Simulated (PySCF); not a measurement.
AlH3S3, SMILES [SH][Al]([SH])[SH]. Atoms are numbered in the order given.

```xyz
7

Al     0.0004     0.0076    -0.0040
S      2.0647     0.4292    -0.5856
H      2.5705    -0.5976     0.1386
S     -0.3919    -1.4180     1.6154
H     -1.7201    -1.5042     1.3680
S     -1.5669     1.0676    -1.1061
H     -2.5489     0.7412    -0.2330
```

Coordinates come from a B3LYP-D3(BJ)/def2-SVP optimisation. One conformer was computed; it need not be the lowest.

The numbers are results of r2SCAN/def2-TZVP in PySCF, not measurements.

ESP charges are fitted to the potential on shells at 1.4 to 2.0 van der Waals radii. Atomic charges (e):

| atom | meta-Löwdin | IAO | Löwdin | ESP fit |
|---|---|---|---|---|
| Al1 | 0.64 | 0.74 | -0.79 | 0.36 |
| S2 | -0.33 | -0.36 | 0.19 | -0.28 |
| H3 | 0.13 | 0.12 | 0.08 | 0.20 |
| S4 | -0.34 | -0.37 | 0.18 | -0.34 |
| H5 | 0.12 | 0.12 | 0.07 | 0.18 |
| S6 | -0.33 | -0.36 | 0.19 | -0.27 |
| H7 | 0.12 | 0.11 | 0.07 | 0.16 |
